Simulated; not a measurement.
Reactions of H7NSeSi2 (`N[SiH2][SiH2][SeH]`).

Program: an electronic-structure code. Geometries: PBE0-D4/def2-TZVP. ΔE: electronic, gas phase. CCSD(T)/CBS is the MP2 limit (def2-TZVPP, def2-QZVPP) plus CCSD(T) − MP2 in def2-TZVPP, frozen cores. This one scheme is used for every species. Functionals use def2-TZVPP. For Se outer-core shells are correlated without core-valence functions, which leaves a few kJ/mol of doubt a bond. Scalar relativity is left out up to krypton. One conformer a species, not always the lowest.

```
                                                    reaction  HF/CBS(def2) (eV)  CCSD/CBS(def2) (eV)  ωB97X-V (eV)  CCSD(T)/CBS(def2) (eV)
     `N[SiH2][SiH2][SeH]` + PH₃ → `P[SeH]` + `N[SiH2][SiH3]`               0.46                 0.54          0.52                    0.54
`N[SiH2][SiH2][SeH]` + H₂Se → `[SeH][SiH2][SeH]` + `N[SiH3]`              -0.76                -0.67         -0.61                   -0.66
                `N[SiH2][SiH2][SeH]` → `N[SiH]([SiH3])[SeH]`              -0.05                -0.05         -0.05                   -0.05
    `N[SiH2][SiH2][SeH]` + CH₃NH₂ → `CN[SiH2][SiH2]N` + H₂Se               0.23                 0.30          0.25                    0.31
       `N[SiH2][SiH2][SeH]` + HCl → `N[SiH2][SiH2]Cl` + H₂Se              -0.43                -0.28         -0.32                   -0.26
       `N[SiH2][SiH2][SeH]` + H₂ → `[SiH3][SiH2][SeH]` + NH₃               0.07                 0.19          0.20                    0.22
          `N[SiH2][SiH2][SeH]` + H₂ → `N[SiH2][SiH3]` + H₂Se               0.21                 0.46          0.43                    0.51
        `N[SiH2][SiH2][SeH]` + H–F → `N[SiH2][SiH2]F` + H₂Se              -0.87                -0.55         -0.61                   -0.50
             `N[SiH2][SiH2][SeH]` → `[SiH3][SeH]` + `N[SiH]`               1.40                 1.60          1.72                    1.63
`N[SiH2][SiH2][SeH]` + H₂Se → `[SeH][SeH]` + `N[SiH2][SiH3]`               0.58                 0.71          0.66                    0.72
```

Largest T1 diagnostic: 0.015, for `N[SiH]`.

Wall times of runs on species here (2 to 15 atoms): PBE0-D4/def2-TZVPP single point (20 runs), 0.05 to 12 s each on 2 to 4 threads, plus one NVIDIA H100 GPU for one of the runs; CCSD(T)/def2-TZVPP single point (20 runs), 0.1 s to 7.2 min each on 2 to 4 threads, plus one NVIDIA H100 GPU for 2 of the runs; CCSD(T)/def2-QZVPP single point (9 runs), 0.15 to 49 s each on 2 to 4 threads, plus one NVIDIA H100 GPU for one of the runs; PBE0-D4/def2-TZVP vibrational analysis (17 runs), 0.15 s to 3.9 min each on 2 to 4 threads. They ran on various AMD EPYC, Arm Neoverse and Intel Xeon processors (where recorded). Some hosts and some GPUs were shared with other jobs. The program was a development build.
